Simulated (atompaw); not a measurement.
## radium (Ra): one change to a PAW (atompaw) potential, before and after

Ra (Z = 88), PAW, made with atompaw 4.2.0.5 (LDA (PW92), scalar-relativistic). Core [Rn], reference 6d0 7s1 7p0 (charge +1). Waves: 7s (bound): rc 3.00 bohr; 7s channel at -0.05 Ry: rc 3.00 bohr; 7p (bound, empty): rc 3.00 bohr; 7p channel at 0.45 Ry: rc 3.00 bohr; 6d (bound, empty): rc 3.00 bohr; 6d channel at 0.55 Ry: rc 3.00 bohr. Local part: troulliermartins scheme with l = 3 at -0.5 Ry, radius 2.70 bohr. Core correction: smooth core density matched at 2.85 bohr. Augmentation charge: sinc compensation charge, radius 2.90 bohr; PAW radius 3.00 bohr; waves and projectors: custom polynom vanderbiltortho.

All-electron outer shells of the reference configuration (LDA (PW92), scalar-relativistic, ld1.x):

```json
{"shell": "6p", "level (eV)": "-22.37", "outermost node (bohr)": "0.98", "outermost maximum (bohr)": "1.82"}
{"shell": "7s", "level (eV)": "-7.96", "outermost node (bohr)": "1.98", "outermost maximum (bohr)": "3.80"}
{"shell": "6d", "level (eV)": "-6.33", "outermost node (bohr)": "1.22", "outermost maximum (bohr)": "2.85"}
{"shell": "7p", "level (eV)": "-4.78", "outermost node (bohr)": "2.50", "outermost maximum (bohr)": "5.00"}
```

Change: local potential troulliermartins scheme with l = 3 at -0.5 Ry, radius 1.52 bohr.

Cutoffs: the cutoffs (Ry, on a coarse ladder) from which the occupation-weighted sum of valence levels, in a spherical-Bessel basis at the reference potential, stays within 10 and 1 mRy of its value at 400 Ry; they do not see the model core or the augmentation charge, which bear on the density cutoff.

Question: What does the change do?

Answer: Both files are so soft that the ladder of cutoffs tells neither apart; both files keep a bound ghost (p, s); the range in which the s phases agree widens (upper end 2.2 → 4.3); the range in which the d phases agree narrows (upper end 3.0 → 1.3).

```csv
quantity,base,changed
"cutoff, loose",6 Ry,6 Ry
"cutoff, tight",6 Ry,6 Ry
bound ghosts,"s, p","s, p"
s: phases at 3.02 bohr within 0.05 rad from the reference energy up to (Ry; the scan ends near 5),2.2,4.3
p: phases at 3.02 bohr within 0.05 rad from the reference energy up to (Ry; the scan ends near 5),to the end of the scan,to the end of the scan
d: phases at 3.02 bohr within 0.05 rad from the reference energy up to (Ry; the scan ends near 5),3.0,1.3
lowest overlap eigenvalue by channel,"s 0.35, p 0.61, d 0.97","s 0.35, p 0.82, d 0.97"
```

 A true bound ghost makes a file unfit for plane-wave use even where its test errors are small: the radial tests pick states by their node count and pass the ghost by. The cutoffs see the waves, projectors and local potential, not the compensation charge or the core.

Timing: of two timed runs behind this, the shorter took 7.2 s of wall time and the longer 7.6 s, on one thread (processor not recorded).
